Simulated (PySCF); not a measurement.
Species: `O=CO[C@@H]1C[Si@H](F)O[SiH2]1`. The columns A, B, C and D hold Mulliken, IAO, Hirshfeld and ESP-fitted charges (e) of one PBE0/pcSseg-1 density (PySCF), in a shuffled order. Coordinates in Å (GFN2-xTB); the density's dipole moment is (2.38, -2.95, -0.13) D.

| atom | x | y | z | A | B | C | D |
| --- | --- | --- | --- | --- | --- | --- | --- |
| O1 | 2.461 | 1.060 | 0.354 | -0.435 | -0.187 | -0.468 | -0.514 |
| C2 | 2.591 | 0.019 | -0.250 | +0.412 | +0.199 | +0.479 | +0.552 |
| O3 | 1.683 | -0.882 | -0.419 | -0.296 | -0.078 | -0.392 | -0.407 |
| C4 | 0.414 | -0.597 | 0.211 | -0.217 | -0.044 | -0.286 | +0.310 |
| C5 | -0.751 | -1.066 | -0.649 | -0.591 | -0.174 | -0.521 | -0.786 |
| Si6 | -2.248 | -0.095 | 0.014 | +1.398 | +0.490 | +1.167 | +0.896 |
| F7 | -3.150 | 0.423 | -1.210 | -0.531 | -0.205 | -0.416 | -0.317 |
| O8 | -1.493 | 1.162 | 0.675 | -0.905 | -0.325 | -0.732 | -0.599 |
| Si9 | 0.178 | 1.274 | 0.634 | +0.969 | +0.350 | +0.876 | +0.640 |
| H10 | 3.539 | -0.267 | -0.730 | +0.153 | +0.076 | +0.131 | +0.077 |
| H11 | 0.418 | -1.177 | 1.143 | +0.151 | +0.044 | +0.157 | +0.047 |
| H12 | -0.564 | -0.781 | -1.687 | +0.165 | +0.046 | +0.157 | +0.228 |
| H13 | -0.850 | -2.150 | -0.629 | +0.154 | +0.042 | +0.152 | +0.213 |
| H14 | -3.122 | -0.721 | 0.979 | -0.163 | -0.073 | -0.134 | -0.134 |
| H15 | 0.498 | 1.597 | 2.011 | -0.128 | -0.078 | -0.090 | -0.119 |
| H16 | 0.388 | 2.210 | -0.458 | -0.136 | -0.083 | -0.079 | -0.087 |

Problem. Which column most likely holds the ESP-fitted charges?

Solution. D. Σ q r misses the density's dipole by 0.04 D (D), 0.88 D (B), 1.43 D (A), 1.98 D (C). Charges fitted to the outside potential are the only set here that is tied to the molecule's multipoles.

Problem. And the Hirshfeld charges?

Solution. B. The mean sizes are 0.156 e (B), 0.370 e (D), 0.390 e (C), 0.425 e (A), and Hirshfeld charges are commonly the smallest of these schemes.

As computed, A = IAO, B = Hirshfeld, C = Mulliken, D = ESP-fitted. Hydrogens on carbon: IAO +0.15 to +0.17, Hirshfeld +0.04 to +0.08, Mulliken +0.13 to +0.16, ESP-fitted +0.05 to +0.23 e.

The Mulliken scheme gives each basis function's population to the atom it is centred on and halves the overlap population of two atoms between them. The ESP scheme fits charges at the nuclei, held to the total charge, to the electrostatic potential on points at 1.4 to 2.0 times the van der Waals radii.

Geometry: GFN2-xTB, one conformer, isolated molecule.

The run behind these numbers computed NMR shieldings as well. Hardware: Arm Neoverse V1, one thread (shared host). Cost: 41 s of wall time, 0.91 GiB resident at most.
